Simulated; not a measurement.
Correlation energies of C2H5NOSi (`C1=NCO[SiH2]1`) by basis set

Cartesian coordinates in Å:
```
C -0.0590 -1.2672 0.0507
N -0.9114 -0.6883 0.7970
C -0.8562 0.7492 0.7496
O 0.1422 1.2437 -0.1236
Si 0.9760 0.0189 -0.8540
H -0.0443 -2.3557 0.0373
H -0.6672 1.1174 1.7640
H -1.8363 1.1183 0.4278
H 0.8333 0.0325 -2.3327
H 2.4228 0.0313 -0.5163
```

The species carries charge 0 and has multiplicity 1. The geometry is a stationary point of PBE0-D4/def2-TZVP. Frozen core, restricted reference. CBS rows extrapolate triple and quadruple zeta; past MP2 they add the triple-zeta difference.

```
     basis     HF (Eh)  MP2 corr.
def2-TZVPP  -496.99971   -0.86851
def2-QZVPP  -497.01857   -0.93097
```

(1) Estimate the CCSD correlation energy and the (T) correction in each basis where they were run (hartree).

Results:

(1) 
```tsv
basis	CCSD corr.	(T)
def2-TZVPP	-0.90003	-0.03977
CBS(def2)	-1.00876	as TZ
```

Wall times of runs on this molecule (10 atoms): PBE0-D4/def2-TZVPP single point, 1.8 s; PBE0-D4/def2-TZVP relaxation, 15 s; MP2/def2-QZVPP single point, 16 s. They ran on 4 threads of Arm Neoverse V2. The hosts were shared, so the times are rough. The program was a development build.
